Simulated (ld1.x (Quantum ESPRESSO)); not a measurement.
**polonium: excitation energies, all-electron against TM**

```
Element                 : Po
Generator               : ld1.x (Quantum ESPRESSO) 7.5
Type                    : norm-conserving Troullier–Martins (Kleinman–Bylander form)
Functional              : LDA (PZ)
Relativity              : scalar-relativistic
Frozen core             : [Kr] 4d10 4f14 5s2
Valence charge          : 22
Reference configuration : 5p6 5d10 6s2 6p4
Partial waves           : 6s (bound): rc 1.60 bohr; 5p (bound): rc 1.45 bohr; 5d (bound): rc 1.25 bohr
Local potential         : the d channel
Core correction         : Bessel-smoothed model core inside 0.75 bohr
```

Occupied shells without a wave of their own: 6p. They enter only through the test configuration that unscreens the potential, and ld1.x also counts them in the model core charge.

Energies are relative to the spin-unpolarised reference configuration 5p6 5d10 6s2 6p4; without spin polarisation the order of configurations can differ from experiment. Spin-polarised rows fill each open shell by Hund’s rule, majority spin first.

ld1.x takes every shell without a wave as core, so the model core holds the 6p electrons as well and exchange and correlation see them twice. This cancels in the reference configuration, but the file is broken for other ones, and its errors say nothing about a proper core correction.

```json
{"valence configuration": "5p6 5d10 6s2 6p3", "charge": "+1", "ΔE all-electron (eV)": "9.433", "error AE − PS (meV)": "+32"}
{"valence configuration": "5p6 5d10 6s2 6p2", "charge": "+2", "ΔE all-electron (eV)": "26.717", "error AE − PS (meV)": "-76"}
{"valence configuration": "5p6 5d10 6s2 6p1", "charge": "+3", "ΔE all-electron (eV)": "52.592", "error AE − PS (meV)": "-357"}
{"valence configuration": "5p6 5d10 6s1 6p5", "charge": "0", "ΔE all-electron (eV)": "11.562", "error AE − PS (meV)": "-124"}
{"valence configuration": "5p6 5d9 6s2 6p4", "charge": "+1", "ΔE all-electron (eV)": "39.851", "error AE − PS (meV)": "-74"}
{"valence configuration": "5p6 5d10 6s0 6p6", "charge": "0", "ΔE all-electron (eV)": "23.473", "error AE − PS (meV)": "-292"}
{"valence configuration": "5p6 5d10 6s2 6p4.3", "charge": "-0.3", "ΔE all-electron (eV)": "-1.441", "error AE − PS (meV)": "-34"}
{"valence configuration": "5p6 5d10 6s2 6p4 (spin-polarised)", "charge": "0", "ΔE all-electron (eV)": "-0.442", "error AE − PS (meV)": "-107"}
{"valence configuration": "5p6 5d10 6s2 6p3 (spin-polarised)", "charge": "+1", "ΔE all-electron (eV)": "8.223", "error AE − PS (meV)": "-307"}
```

Note: ghost state, extra bound levels that the all-electron valence spectrum of the same l lacks: s at -90.9 eV. A true bound ghost makes a file unfit for plane-wave use.

The run behind this took 2.7 s of wall time on one thread (processor not recorded).
